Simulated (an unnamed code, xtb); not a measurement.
One start relaxed at several levels (xtb for GFN2-xTB, else the unnamed code in def2-TZVP; correlated levels with the program's default frozen cores; the unnamed code runs unrestricted): [SH2]+, start shape: bent 90.

```xyz
3

S     -0.1981    -0.4198    -0.4419
H      0.0483     0.9172    -0.4282
H      0.1498    -0.4973     0.8702
```
Charge +1, spin multiplicity 2.

Bonds are judged by distance (1.2 times the sum of covalent radii, 1.32 for bridging hydrogen, 1.5 where pieces are held stiffly; atoms across a flat four-ring of two O, N, S or halogen bridges, and doubly bridged s-block atoms, are not joined).

The multiplicity alone is fixed; the levels may sit in different spatial states.

```csv
level,first stationary point,lowering from it (kcal/mol),final structure,point group,S–H bonds (Å),lowest mode (cm⁻¹),"rough cost (core-s, shared machine)"
GFN2-xTB,minimum,0.0,"same bonds, bent, 93°",C2v,1.364,1057,-
HF,minimum,0.0,"same bonds, bent, 95°",C2v,1.344,1293,2
MP2,minimum,0.0,"same bonds, bent, 93°",C2v,1.355,1213,5
CCSD(T),minimum,0.0,"same bonds, bent, 93°",C2v,1.361,1200,20
```

GFN2-xTB: This xTB method has no spin polarisation; the multiplicity only sets the occupations.
HF: At the end point <S²> = 0.77.
MP2, CCSD(T): At the end point <S²> of the reference = 0.77.
